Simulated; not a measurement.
All-electron atom: Sc17+ in [He] 3d2 (not the ground configuration).

All-electron calculation, Dirac Kohn-Sham, PW91, spin-unpolarised, spherical densities, finite nucleus; open shells are shared between the two j in proportion to 2j + 1; Fermi nuclear charge, rms radius 3.5459 fm. Program: a radial shooting solver on a logarithmic mesh with Libxc functionals.

Energy parts (hartree):
| part | energy |
|---|---|
| total | -468.98612 |
| kinetic | 474.03352 |
| electron-nucleus | -965.96150 |
| Hartree | 37.50609 |
| exchange-correlation | -14.56424 |

Orbitals (lengths in bohr, moments of r in powers of bohr; <r^-3> diverges for s and p1/2):
orbital	occ.	eigenvalue (hartree)	<r>	<r^-3>	<r^2>	small-component weight
1s1/2	2	-199.8151	0.07228	-	0.007003	5.73e-03
3d3/2	0.8	-17.94479	0.5631	16.45	0.3634	5.15e-04
3d5/2	1.2	-17.92422	0.5640	16.26	0.3645	5.15e-04

The highest occupied level is 3d5/2 at -487.74 eV. The electron density at the nucleus is 6700 e/bohr^3. Summed over all electrons, <r^2> = 0.7421 bohr^2, which gives a Langevin (diamagnetic) susceptibility term of -0.588 x 10^-6 cm^3/mol. The density falls to 0.001 e/bohr^3 at r = 1.42 bohr.

Cost: the calculation behind this took 0.05 s of wall time on one thread (processor not recorded).
